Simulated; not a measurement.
Gas-phase electronic energies from the program, PBE0-D4/def2-TZVP geometries. CBS: MP2 limit from def2 TZ/QZ plus the TZ coupled-cluster correction, frozen cores. DFT in def2-TZVPP. For Ge outer-core shells are correlated without core-valence functions, which leaves a few kJ/mol of doubt a bond. Scalar relativity is left out up to krypton. One conformer a species, not always the lowest.

Consider the redistribution: `CO[SiH2][O][GeH3]` + `[CH3][AlH][Cl]` → `[Cl][AlH][GeH3]` + `CO[SiH2]OC`.

CCSD(T)/CBS gives +25.4 kcal/mol.

Question: Another level gave +20.6 kcal/mol. Which?
A. B2PLYP/def2-TZVPP
B. PBE/def2-TZVPP
C. PBE0-D4/def2-TZVPP
D. SCS-MP2/def2-TZVPP

Answer: B. PBE 20.6, B2PLYP 25.7, SCS-MP2/def2-TZVPP 27.9, PBE0-D4 22.3 kcal/mol.

Largest T1 diagnostic among the species: 0.012.

From PBE to PBE0 (25 % exact exchange), in def2-TZVPP and without D4, ΔE moves by +1.5 kcal/mol.

CCSD(T)/CBS has its own doubt, a few kJ/mol and more with outer-core shells, so smaller differences from it don't rank the levels.

Wall times of runs on species here: PBE0-D4/def2-TZVP vibrational analysis (3 runs), 51 s to 3.4 min each. They ran on 2 to 4 threads of Intel Xeon Platinum 8259CL (where recorded). Some shared hosts; development build.
